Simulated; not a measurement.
Cu(acac)(SMe2) (C₇H₁₃CuO₂S). The state is a triplet with charge 0. Geometry PBE-D4/def2-SVP, that of the neutral singlet; atoms count from 1.

Cartesian coordinates in Å:
```
Cu 0.2958 0.5707 0.6668
O 0.8958 -1.2817 0.4230
C 1.0042 -1.7922 -0.7456
C 1.4785 -3.2344 -0.7771
C 0.7289 -1.1418 -1.9763
C 0.2906 0.1964 -2.1508
C 0.0550 0.7045 -3.5622
O 0.0628 1.0473 -1.2223
H 1.5415 -3.6524 -1.7990
H 2.4757 -3.3026 -0.2949
H 0.7927 -3.8593 -0.1685
H 0.8750 -1.7350 -2.8900
H 0.2700 -0.0506 -4.3410
H 0.6851 1.6006 -3.7391
H -0.9989 1.0381 -3.6605
S -0.0572 1.7054 2.4611
C -0.7814 0.5476 3.6810
C -1.5167 2.7644 2.1415
H -1.6632 0.0307 3.2563
H -1.0575 1.0886 4.6083
H 0.0041 -0.1986 3.9020
H -2.3683 2.1592 1.7760
H -1.7988 3.3183 3.0592
H -1.2136 3.4768 1.3521
```

Single mean-field runs in def2-TZVP are fitted with def2-universal-jkfit. At PBE0-D4/def2-TZVP a singlet of charge 0 lies 3.11 eV below the triplet at the same geometry.

(1) Estimate the Mulliken populations from the PBE0/def2-TZVP orbitals of the program.

(2) Where does the spin sit?

(3) And the Mayer bond orders between heavy atoms (over 0.3)?

Results:

(1) 
```json
{"atom": "Cu1", "charge (e)": "0.20", "spin (α − β)": "0.02", "d electrons": "9.86"}
{"atom": "O2", "charge (e)": "-0.45", "spin (α − β)": "0.33", "d electrons": "–"}
{"atom": "C3", "charge (e)": "0.31", "spin (α − β)": "0.36", "d electrons": "–"}
{"atom": "C4", "charge (e)": "-0.38", "spin (α − β)": "-0.04", "d electrons": "–"}
{"atom": "C5", "charge (e)": "-0.24", "spin (α − β)": "0.60", "d electrons": "–"}
{"atom": "C6", "charge (e)": "0.31", "spin (α − β)": "0.36", "d electrons": "–"}
{"atom": "C7", "charge (e)": "-0.38", "spin (α − β)": "-0.04", "d electrons": "–"}
{"atom": "O8", "charge (e)": "-0.45", "spin (α − β)": "0.33", "d electrons": "–"}
{"atom": "H9", "charge (e)": "0.11", "spin (α − β)": "0.00", "d electrons": "–"}
{"atom": "H10", "charge (e)": "0.12", "spin (α − β)": "0.03", "d electrons": "–"}
{"atom": "H11", "charge (e)": "0.12", "spin (α − β)": "0.03", "d electrons": "–"}
{"atom": "H12", "charge (e)": "0.13", "spin (α − β)": "-0.03", "d electrons": "–"}
{"atom": "H13", "charge (e)": "0.11", "spin (α − β)": "0.00", "d electrons": "–"}
{"atom": "H14", "charge (e)": "0.12", "spin (α − β)": "0.03", "d electrons": "–"}
{"atom": "H15", "charge (e)": "0.12", "spin (α − β)": "0.03", "d electrons": "–"}
{"atom": "S16", "charge (e)": "0.04", "spin (α − β)": "0.00", "d electrons": "–"}
{"atom": "C17", "charge (e)": "-0.36", "spin (α − β)": "0.00", "d electrons": "–"}
{"atom": "C18", "charge (e)": "-0.36", "spin (α − β)": "0.00", "d electrons": "–"}
{"atom": "H19", "charge (e)": "0.15", "spin (α − β)": "0.00", "d electrons": "–"}
{"atom": "H20", "charge (e)": "0.15", "spin (α − β)": "0.00", "d electrons": "–"}
{"atom": "H21", "charge (e)": "0.17", "spin (α − β)": "0.00", "d electrons": "–"}
{"atom": "H22", "charge (e)": "0.15", "spin (α − β)": "0.00", "d electrons": "–"}
{"atom": "H23", "charge (e)": "0.15", "spin (α − β)": "0.00", "d electrons": "–"}
{"atom": "H24", "charge (e)": "0.17", "spin (α − β)": "0.00", "d electrons": "–"}
```
Mulliken values depend strongly on the basis.

(2) Summed by element: Cu 0.02, O 0.67, C 1.23, H 0.08, S 0.00, of 2 unpaired in all. Largest on single atoms: C5 0.60, C6 0.36, C3 0.36.

(3) Cu1–O2 0.47 (1.96 Å); Cu1–O8 0.48 (1.96 Å); Cu1–S16 0.77 (2.15 Å); O2–C3 1.35 (1.28 Å); C3–C4 1.01 (1.52 Å); C3–C5 1.22 (1.42 Å); C5–C6 1.22 (1.42 Å); C6–C7 1.01 (1.52 Å); C6–O8 1.35 (1.28 Å); S16–C17 0.98 (1.83 Å); S16–C18 0.98 (1.83 Å).
